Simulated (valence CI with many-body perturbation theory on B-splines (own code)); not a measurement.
The numbers below are computed, except where a source is named.
Cn⁶³⁺: magnetic and hyperfine properties of the levels

Level of theory: configuration interaction combined with many-body perturbation theory (CI+MBPT): three valence electrons over a frozen Dirac-Fock core [Kr] 4d10, a basis of 8 s, 8 p, 9 d, 9 f, 6 g, 3 h, 2 i functions for each j, with the one-electron correlation potential Σ1, the two-electron term Σ2, the three-electron term Σ3, Breit, model QED; selected CI, second order for the rest, scaled by the run's own slope (own B-spline code, finite nucleus).

No measured spectrum was set against this ion. As an estimate, large intervals hold to a few tenths of a per cent, small ones and those within an open d or f shell to about a per cent. Core correlation moves these levels by up to 12000 cm⁻¹, and in measured spectra 5 to 20 % of such shifts remained as error; rates that hang on mixing are uncertain with them. Only levels of the ground parity were solved; by the run's estimate the other parity begins above the list, which can be wrong where configurations are misplaced. The start configuration was taken from a lighter ion of the sequence.

A/g_I is the dipole constant over the nuclear g factor μ/I (μ in nuclear magnetons, uniformly magnetised nucleus), B/Q the quadrupole constant per barn. Both hold the static response of the core; the bare values leave it out. Large factors of s and p1/2 electrons are usually good to 5 to 10 %; those of open d and f shells near neutrality can be off by tens of per cent, and small factors of p3/2, d and f electrons come from cancelling terms and can be off by a factor of two or in sign, in half-filled shells by more. B is blank for J = 1/2, where it vanishes, and for nearly pure S terms. Energies count from the lowest level.

Levels are named by their leading jj configuration (3d3/2^4 stands for four electrons in 3d with j = 3/2), which in mixed levels can hold well under half, so a name can repeat and another be missing. Letters in brackets count levels of one name in rising energy.

```csv
Level,E (cm⁻¹),g,A/g_I (MHz),A/g_I bare,B/Q (MHz/b),B/Q bare
(4f5/2^3) J=9/2,0,0.821,29700,29400,2230,2020
(4f5/2^3) J=3/2,82423,0.816,29900,29500,-1170,-1060
(4f5/2^3) J=5/2,136940,0.816,29800,29500,1380,1260
(4f5/2^2 4f7/2) J=11/2 [a],341840,0.975,22100,22700,9870,8610
(4f5/2^2 4f7/2) J=9/2 [a],382420,0.983,22200,22900,-9280,-8370
(4f5/2^2 4f7/2) J=13/2,414230,0.986,22000,22700,36300,32300
(4f5/2^2 4f7/2) J=5/2 [a],415920,1.000,20600,21200,-20100,-18100
(4f5/2^2 4f7/2) J=3/2 [a],419220,1.226,10300,12300,-12300,-11300
(4f5/2^2 4f7/2) J=7/2 [a],419240,0.977,22400,23000,-23100,-20700
(4f5/2^2 4f7/2) J=15/2,450610,0.999,21600,22500,61500,54600
(4f5/2^2 4f7/2) J=7/2 [b],459520,1.063,17400,18400,9480,8120
(4f5/2^2 4f7/2) J=5/2 [b],480020,1.068,17900,19100,23500,21200
(4f5/2^2 4f7/2) J=1/2,480600,0.208,64200,61400,,
(4f5/2^2 4f7/2) J=3/2 [b],481370,1.028,20400,21400,7620,7000
(4f5/2^2 4f7/2) J=11/2 [b],483270,1.024,19900,20800,23800,20700
(4f5/2^2 4f7/2) J=9/2 [b],518760,1.044,18800,19800,27700,24500
(4f5/2^2 4f7/2) J=7/2 [c],648410,1.169,13300,15100,58500,52000
(4f5/2 4f7/2^2) J=13/2 [a],713840,1.057,17600,18500,20800,18300
(4f5/2 4f7/2^2) J=9/2 [a],758330,1.064,18100,19200,-14800,-13100
(4f5/2 4f7/2^2) J=15/2,769210,1.069,17500,18600,41900,36900
(4f5/2 4f7/2^2) J=11/2 [a],770390,1.097,15600,16800,2990,2180
(4f5/2 4f7/2^2) J=7/2 [a],773660,1.072,16900,17900,-22600,-20100
(4f5/2 4f7/2^2) J=3/2 [a],785670,1.294,4980,7010,-4100,-3460
(4f5/2 4f7/2^2) J=5/2 [a],810760,1.161,12700,14300,-24800,-22200
(4f5/2 4f7/2^2) J=9/2 [b],810850,1.113,14500,15600,14100,12300
(4f5/2 4f7/2^2) J=1/2,831500,0.432,50400,48200,,
(4f5/2 4f7/2^2) J=11/2 [b],832830,1.069,17900,19100,7810,6880
(4f5/2 4f7/2^2) J=13/2 [b],836260,1.043,18900,19900,29800,26800
(4f5/2 4f7/2^2) J=17/2,845180,1.048,18500,19400,78500,69800
(4f5/2 4f7/2^2) J=3/2 [b],855550,0.994,21400,22100,19900,17500
(4f5/2 4f7/2^2) J=5/2 [b],869150,0.960,23900,24600,-1850,-1360
(4f5/2 4f7/2^2) J=7/2 [b],884680,1.217,7920,9310,50800,45100
(4f5/2 4f7/2^2) J=9/2 [c],917620,1.050,19100,20300,13900,12600
(4f5/2 4f7/2^2) J=7/2 [c],949260,1.028,20800,21900,15800,14100
(4f5/2 4f7/2^2) J=5/2 [c],1048800,0.939,25700,26500,51100,45400
(4f7/2^3) J=15/2,1106900,1.107,14600,15700,32500,28700
(4f7/2^3) J=9/2,1146700,1.122,14300,15500,-16600,-14500
(4f7/2^3) J=11/2,1174800,1.123,14300,15500,5620,5000
(4f7/2^3) J=3/2,1181400,1.110,14500,15600,-23800,-21000
(4f7/2^3) J=5/2,1268100,1.063,16100,16800,40300,35500
```

The calculation behind this needed 84 s of wall time on one thread of Intel Xeon at 2.3 GHz. The host was shared with other jobs, which can slow a run.
